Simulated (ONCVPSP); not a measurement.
# PBE ONCV dataset for polonium (Po), scalar-relativistic all-electron reference.

```
Element                 : Po
Generator               : ONCVPSP 4.0.1
Type                    : optimised norm-conserving Vanderbilt (ONCV)
Functional              : PBE
Relativity              : scalar-relativistic
Frozen core             : [Kr] 4d10 4f14
Valence charge          : 24
Reference configuration : 5s2 5p6 5d10 6s2 6p4
Partial waves           : 5s+6s: rc 1.38 bohr, ncon 4, nbas 7, qcut 8.4 1/bohr, 2 projectors; 5p+6p: rc 1.08 bohr, ncon 4, nbas 7, qcut 11.7 1/bohr, 2 projectors; 5d: rc 1.08 bohr, ncon 3, nbas 8, qcut 11.6 1/bohr, local
Local potential         : the d channel
Core correction         : polynomial model core, fcfact 0.35
```

- Cutoffs needed: 56 Ha and 64 Ha (the cutoffs (Ha) at which the residual kinetic energy of the hardest occupied pseudo-wave falls to 1 and 0.1 mHa per electron)
- Ghost test: no bound ghost flagged; no localised positive-energy state flagged
- Largest excitation error: -39 meV (all-electron minus pseudo) for 5s2 5p6 5d10 6s2 6p0, out of 4 test configurations
- rms error of d²Exc/dni dnj: 6.20 mHa without and 1.60 mHa with the model core

Run time: the ONCVPSP run behind this took 4.9 s of wall time on one thread (processor not recorded).
